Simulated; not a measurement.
Relaxation of C2H8AlN (intended: SMILES NC[CH2][AlH2]; all coordinates scaled by 0.85). Method: PBE0/def2-TZVP, restricted.

Input:
```yaml
crystal:
  periodic: [false, false, false]
  atoms:
    - { symbol: N, position_ang: [-1.6862, 0.6041, 0.0925] }
    - { symbol: C, position_ang: [-0.5949, 0.1747, 0.5017] }
    - { symbol: C, position_ang: [0.2267, -0.0424, -0.4846] }
    - { symbol: Al, position_ang: [1.7219, -0.6297, 0.0748] }
    - { symbol: H, position_ang: [-2.0353, 0.0108, -0.4703] }
    - { symbol: H, position_ang: [-1.5472, 1.3569, -0.3598] }
    - { symbol: H, position_ang: [-0.2203, 0.8068, 1.0961] }
    - { symbol: H, position_ang: [-0.7407, -0.6281, 0.9785] }
    - { symbol: H, position_ang: [-0.1377, -0.6825, -1.0751] }
    - { symbol: H, position_ang: [0.3848, 0.7595, -0.9571] }
    - { symbol: H, position_ang: [2.1671, -1.8458, -0.3311] }
    - { symbol: H, position_ang: [2.4617, 0.1157, 0.9344] }
basis:
  gaussian: { orbitals: def2-TZVP }
hamiltonian:
  xc: pbe0
magnetization:
  spin_polarized: false
relax:
  f_tol: 0.004
  max_steps: 150
  escape_saddle: false
```

Output:

```
[...]
the calculation of the forces begins
reference -10284.71796778 eV, -377.9564140837 hartree; 20, 20 occupied and 158, 158 virtual orbitals, 1146 factors
relax step  16: F+E_penalty+E_count = -10284.71793132 eV  Δ(F+E_penalty+E_count) = -9.246e-4 eV  max|allowed force component| = 6.354e-3 eV/Å  Δτ_max = 0.0407 Å  (30 SCF iters, accepted)
these checks for a lower state are left out or cut short: starts, cluster_reference, orbital_swaps, neighbouring_geometries, increment
integrals: 0.09 GiB planned
1146 factors; their error is unknown
mean field: 0.81 GiB planned
mean field evaluation 128: about -10284.7185 eV, gradient 2.3e-4 eV
mean field -10284.71851830 eV, -377.9564343150 hartree, gradient 2.6e-5 eV, S^2 0.000000; 0 other end points of the search recorded, 0 dependent functions left out
the calculation of the forces begins
reference -10284.71855470 eV, -377.9564356525 hartree; 20, 20 occupied and 158, 158 virtual orbitals, 1146 factors
relax step  17: F+E_penalty+E_count = -10284.71851830 eV  Δ(F+E_penalty+E_count) = -5.870e-4 eV  max|allowed force component| = 3.253e-2 eV/Å  Δτ_max = 0.0992 Å  (29 SCF iters, accepted)
these checks for a lower state are left out or cut short: starts, cluster_reference, orbital_swaps, neighbouring_geometries, increment
integrals: 0.09 GiB planned
1146 factors; their error is unknown
mean field: 0.81 GiB planned
mean field -10284.71878356 eV, -377.9564440629 hartree, gradient 2.6e-5 eV, S^2 0.000000; 0 other end points of the search recorded, 0 dependent functions left out
the calculation of the forces begins
reference -10284.71881994 eV, -377.9564454001 hartree; 20, 20 occupied and 158, 158 virtual orbitals, 1146 factors
relax step  18: F+E_penalty+E_count = -10284.71878356 eV  Δ(F+E_penalty+E_count) = -2.653e-4 eV  max|allowed force component| = 4.590e-2 eV/Å  Δτ_max = 0.0579 Å  (29 SCF iters, accepted)
these checks for a lower state are left out or cut short: starts, cluster_reference, orbital_swaps, neighbouring_geometries, increment
integrals: 0.09 GiB planned
1146 factors; their error is unknown
mean field: 0.81 GiB planned
mean field -10284.71902587 eV, -377.9564529679 hartree, gradient 2.6e-5 eV, S^2 0.000000; 0 other end points of the search recorded, 0 dependent functions left out
the calculation of the forces begins
reference -10284.71906226 eV, -377.9564543051 hartree; 20, 20 occupied and 158, 158 virtual orbitals, 1146 factors
relax step  19: F+E_penalty+E_count = -10284.71902587 eV  Δ(F+E_penalty+E_count) = -2.423e-4 eV  max|allowed force component| = 3.916e-2 eV/Å  Δτ_max = 0.0376 Å  (30 SCF iters, accepted)
these checks for a lower state are left out or cut short: starts, cluster_reference, orbital_swaps, neighbouring_geometries, increment
integrals: 0.09 GiB planned
1146 factors; their error is unknown
mean field: 0.81 GiB planned
mean field -10284.71924775 eV, -377.9564611217 hartree, gradient 2.6e-5 eV, S^2 0.000000; 0 other end points of the search recorded, 0 dependent functions left out
the calculation of the forces begins
reference -10284.71928415 eV, -377.9564624594 hartree; 20, 20 occupied and 158, 158 virtual orbitals, 1146 factors
relax step  20: F+E_penalty+E_count = -10284.71924775 eV  Δ(F+E_penalty+E_count) = -2.219e-4 eV  max|allowed force component| = 2.200e-2 eV/Å  Δτ_max = 0.0517 Å  (28 SCF iters, accepted)
these checks for a lower state are left out or cut short: starts, cluster_reference, orbital_swaps, neighbouring_geometries, increment
integrals: 0.09 GiB planned
1146 factors; their error is unknown
mean field: 0.81 GiB planned
mean field -10284.71933930 eV, -377.9564644860 hartree, gradient 2.6e-5 eV, S^2 0.000000; 0 other end points of the search recorded, 0 dependent functions left out
the calculation of the forces begins
reference -10284.71937572 eV, -377.9564658246 hartree; 20, 20 occupied and 158, 158 virtual orbitals, 1146 factors
relax step  21: F+E_penalty+E_count = -10284.71933930 eV  Δ(F+E_penalty+E_count) = -9.155e-5 eV  max|allowed force component| = 1.093e-2 eV/Å  Δτ_max = 0.0410 Å  (29 SCF iters, accepted)
these checks for a lower state are left out or cut short: starts, cluster_reference, orbital_swaps, neighbouring_geometries, increment
integrals: 0.09 GiB planned
1146 factors; their error is unknown
mean field: 0.81 GiB planned
mean field evaluation 160: about -10284.7143 eV, gradient 1.3e0 eV
mean field -10284.71919111 eV, -377.9564590402 hartree, gradient 2.6e-5 eV, S^2 0.000000; 0 other end points of the search recorded, 0 dependent functions left out
the calculation of the forces begins
reference -10284.71922757 eV, -377.9564603802 hartree; 20, 20 occupied and 158, 158 virtual orbitals, 1146 factors
relax step  22: F+E_penalty+E_count = -10284.71919111 eV  Δ(F+E_penalty+E_count) = +1.482e-4 eV  max|allowed force component| = 3.562e-2 eV/Å  Δτ_max = 0.0541 Å  (29 SCF iters, rejected (line search))
these checks for a lower state are left out or cut short: starts, cluster_reference, orbital_swaps, neighbouring_geometries, increment
integrals: 0.09 GiB planned
1146 factors; their error is unknown
mean field: 0.81 GiB planned
mean field -10284.71938396 eV, -377.9564661273 hartree, gradient 2.6e-5 eV, S^2 0.000000; 0 other end points of the search recorded, 0 dependent functions left out
the calculation of the forces begins
reference -10284.71942040 eV, -377.9564674664 hartree; 20, 20 occupied and 158, 158 virtual orbitals, 1146 factors
relax step  23: F+E_penalty+E_count = -10284.71938396 eV  Δ(F+E_penalty+E_count) = -4.466e-5 eV  max|allowed force component| = 9.533e-3 eV/Å  Δτ_max = 0.0265 Å  (30 SCF iters, accepted)
these checks for a lower state are left out or cut short: starts, cluster_reference, orbital_swaps, neighbouring_geometries, increment
integrals: 0.09 GiB planned
1146 factors; their error is unknown
mean field: 0.81 GiB planned
mean field -10284.71940021 eV, -377.9564667244 hartree, gradient 2.6e-5 eV, S^2 0.000000; 0 other end points of the search recorded, 0 dependent functions left out
the calculation of the forces begins
reference -10284.71943666 eV, -377.9564680640 hartree; 20, 20 occupied and 158, 158 virtual orbitals, 1146 factors
relax step  24: F+E_penalty+E_count = -10284.71940021 eV  Δ(F+E_penalty+E_count) = -1.625e-5 eV  max|allowed force component| = 5.749e-3 eV/Å  Δτ_max = 0.0118 Å  (31 SCF iters, accepted)
these checks for a lower state are left out or cut short: starts, cluster_reference, orbital_swaps, neighbouring_geometries, increment
integrals: 0.09 GiB planned
1146 factors; their error is unknown
mean field: 0.81 GiB planned
mean field -10284.71940444 eV, -377.9564668801 hartree, gradient 2.6e-5 eV, S^2 0.000000; 0 other end points of the search recorded, 0 dependent functions left out
the calculation of the forces begins
reference -10284.71944089 eV, -377.9564682196 hartree; 20, 20 occupied and 158, 158 virtual orbitals, 1146 factors
relax step  25: F+E_penalty+E_count = -10284.71940444 eV  Δ(F+E_penalty+E_count) = -4.235e-6 eV  max|allowed force component| = 3.672e-3 eV/Å  Δτ_max = 0.0026 Å  (31 SCF iters, accepted)
integrals: 0.09 GiB planned
1146 factors; their error is unknown
mean field: 0.81 GiB planned
mean field evaluation 192: about -10284.7194 eV, gradient 6.4e-3 eV
mean field -10284.71940444 eV, -377.9564668801 hartree, gradient 2.6e-5 eV, S^2 0.000000; 1 other end points of the search recorded, 0 dependent functions left out
the calculation of the forces begins
reference -10284.71944089 eV, -377.9564682196 hartree; 20, 20 occupied and 158, 158 virtual orbitals, 1146 factors
Total energy: -10284.71944089 eV, -377.9564682196 hartree
Atom 0 at    -1.985954     0.811030     0.095702 Å, force    -0.002925     0.001363    -0.001647 eV/Å
Atom 1 at    -0.675119     0.372957     0.553784 Å, force     0.003672    -0.001853    -0.001139 eV/Å
Atom 2 at     0.266827    -0.201816    -0.503754 Å, force     0.001294     0.001487     0.000653 eV/Å
Atom 3 at     2.040715    -0.797578     0.089952 Å, force    -0.001557    -0.001089    -0.000018 eV/Å
Atom 4 at    -2.476968     0.039564    -0.341755 Å, force     0.001115     0.000359     0.000954 eV/Å
Atom 5 at    -1.884178     1.523636    -0.618039 Å, force    -0.000185    -0.000571     0.000238 eV/Å
Atom 6 at    -0.201315     1.227776     1.047938 Å, force    -0.000253    -0.000034     0.000411 eV/Å
Atom 7 at    -0.837788    -0.364795     1.346677 Å, force    -0.000310    -0.000051    -0.000118 eV/Å
Atom 8 at    -0.211559    -1.055192    -1.007797 Å, force    -0.000024     0.000009     0.000351 eV/Å
Atom 9 at     0.423425     0.535089    -1.306130 Å, force    -0.000612    -0.000605     0.000628 eV/Å
Atom 10 at     3.057517    -1.407860    -0.970347 Å, force    -0.000233     0.000726     0.000509 eV/Å
Atom 11 at     2.484298    -0.682809     1.613769 Å, force     0.000018     0.000258    -0.000822 eV/Å
Dipole moment:     0.001497    -0.051744    -0.275116 e Å
```

Vibrations at the relaxed geometry, end of the output:

```
Atom 4 at    -2.476968     0.039564    -0.341755 Å, force     0.001009     0.000311     0.001036 eV/Å
Atom 5 at    -1.884178     1.523636    -0.618039 Å, force    -0.000292    -0.000364     0.000295 eV/Å
Atom 6 at    -0.201315     1.227776     1.047938 Å, force    -0.000356     0.000057     0.000586 eV/Å
Atom 7 at    -0.837788    -0.364795     1.346677 Å, force    -0.000396     0.000042    -0.000019 eV/Å
Atom 8 at    -0.211560    -1.055192    -1.007797 Å, force     0.000246    -0.000252     0.000025 eV/Å
Atom 9 at     0.423425     0.535089    -1.306130 Å, force    -0.000356    -0.000739     0.000395 eV/Å
Atom 10 at     3.057517    -1.407860    -0.970347 Å, force    -0.000189     0.000696     0.000538 eV/Å
Atom 11 at     2.484298    -0.682809     1.613769 Å, force     0.000071     0.000248    -0.000876 eV/Å
Dipole moment:     0.001500    -0.051744    -0.275115 e Å
Vibrations: 53.98 109.90 150.71 268.24 362.12 472.04 481.57 663.64 664.39 789.52 836.24 858.40 1032.56 1049.06 1082.77 1168.68 1289.49 1367.73 1393.83 1427.37 1480.92 1659.72 1905.61 1910.13 2996.29 3028.79 3040.20 3078.31 3509.88 3589.26 cm⁻¹, zero-point energy 2.586395 eV
```

Outcome: the intended bonds are there; minimum. Another start of this set ends 49.3 kJ/mol lower at this level (AlH4N + C2H4, closest contact C···Al 2.62 Å; Cs). Bonds are judged by distance (1.2 times the sum of covalent radii, 1.32 for bridging hydrogen, 1.5 where pieces are held stiffly; atoms across a flat four-ring of two O, N, S or halogen bridges, and doubly bridged s-block atoms, are not joined).
